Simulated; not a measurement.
Gas-phase electronic energies from the program, PBE0-D4/def2-TZVP geometries. CBS: MP2 limit from def2 TZ/QZ plus the TZ coupled-cluster correction, frozen cores. DFT in def2-TZVPP. B3LYP here is the variant with VWN-RPA as its local correlation; programs differ in this. For Ga outer-core shells are correlated without core-valence functions, which leaves a few kJ/mol of doubt a bond. Scalar relativity is left out up to krypton. One conformer a species, not always the lowest.

`CC[SiH2][AlH2]` + `CN[SiH2][GaH2]` → `[AlH2][SiH2][SiH2][GaH2]` + `CCNC`  (formal exchange of groups at the Si–C bond)

`CC[SiH2][AlH2]`:

Z-matrix (Å, degrees):
```
C
C 1 1.525
H 1 1.094 2 111.4
H 1 1.093 2 111.7 3 120.0
H 1 1.094 2 111.4 3 -119.9
Si 2 1.889 1 113.0 3 61.1
H 2 1.095 1 110.3 3 -60.4
H 2 1.095 1 110.4 3 -177.5
Al 6 2.459 2 113.7 1 -58.7
H 6 1.497 2 108.7 1 62.9
H 6 1.496 2 109.8 1 178.3
H 9 1.591 6 121.0 2 176.0
H 9 1.593 6 121.2 2 -4.3
```

`CN[SiH2][GaH2]`:

Cartesian coordinates in Å:
```
C -1.586 1.405 0.127
N -0.563 0.437 0.461
Si 0.462 -0.295 -0.716
Ga 2.030 -1.743 0.401
H -1.828 2.030 0.991
H -2.518 0.953 -0.238
H -1.216 2.070 -0.658
H -0.766 -0.093 1.294
H -0.268 -1.078 -1.772
H 1.146 0.799 -1.468
H 3.318 -2.294 -0.316
H 1.789 -2.191 1.895
```

`[AlH2][SiH2][SiH2][GaH2]`:

```xyz
12

Al    2.440   -1.512    0.815
Si    1.043    0.430    0.343
Si   -1.049   -0.411   -0.339
Ga   -2.426    1.493   -0.816
H     3.296   -2.176   -0.346
H     2.403   -2.184    2.253
H     1.557    1.294   -0.760
H     0.805    1.307    1.527
H    -1.577   -1.267    0.762
H    -0.823   -1.291   -1.523
H    -3.263    2.172    0.328
H    -2.406    2.146   -2.245
```

`CCNC`:

Cartesian coordinates in Å:
```
C -0.514 0.367 1.751
C -0.009 0.558 0.337
N 0.161 -0.713 -0.334
C 0.583 -0.578 -1.708
H 0.169 -0.265 2.321
H -0.611 1.327 2.264
H -1.499 -0.110 1.756
H 0.967 1.057 0.357
H -0.688 1.235 -0.213
H -0.707 -1.235 -0.289
H 0.639 -1.562 -2.179
H -0.075 0.062 -2.321
H 1.585 -0.141 -1.741
```

| level | ΔE (kcal/mol) | difference from CCSD(T)/CBS |
| --- | --- | --- |
| r2SCAN-D4 | 11.6 | -2.3 |
| ωB97M-V | 15.3 | 1.4 |
| PBE | 9.3 | -4.6 |
| r2SCAN | 11.6 | -2.3 |
| PBE0 | 10.5 | -3.4 |
| B3LYP | 13.5 | -0.4 |
| MP2/def2-TZVPP | 15.1 | 1.2 |
| CCSD/def2-TZVPP | 13.9 | 0.0 |
| MP2/def2-QZVPP | 15.6 | 1.7 |
| HF/CBS(def2) | 16.7 | 2.8 |
| CCSD(T)/CBS | 13.9 | 0 |

Largest T1 diagnostic among the species: 0.014.

In def2-TZVPP, CCSD(T) changes the Hartree–Fock value by −3.2 kcal/mol (the triples alone add −0.7 kcal/mol) and MP2 changes it by −1.3 kcal/mol. From PBE to PBE0 (25 % exact exchange), in def2-TZVPP and without D4, ΔE moves by +1.3 kcal/mol.

CCSD(T)/CBS has its own doubt, a few kJ/mol and more with outer-core shells, so smaller differences from it don't rank the levels.

Wall times of runs on species here (12 to 13 atoms): PBE0-D4/def2-TZVPP single point (4 runs), 2.3 to 6 s each on 2 to 4 threads; r2SCAN-D4/def2-TZVPP single point (4 runs), 3.9 to 7.5 s each on 2 to 4 threads; wB97M-V/def2-TZVPP single point (4 runs), 9.5 to 20 s each on 2 to 4 threads; MP2/def2-QZVPP single point (4 runs), 6.5 to 34 s each on 2 to 4 threads, plus one NVIDIA H100 GPU for one of the runs; PBE0-D4/def2-TZVP vibrational analysis (3 runs), 1.7 to 3.9 min each on 2 to 4 threads, plus one NVIDIA H100 GPU for one of the runs; CCSD(T)/def2-TZVPP single point (4 runs), 4.3 s to 4.4 min each on 2 to 4 threads, plus one NVIDIA H100 GPU for one of the runs. They ran on AMD EPYC 7R13 or Arm Neoverse V1 (where recorded). Some hosts and some GPUs were shared, and the program was a development build.
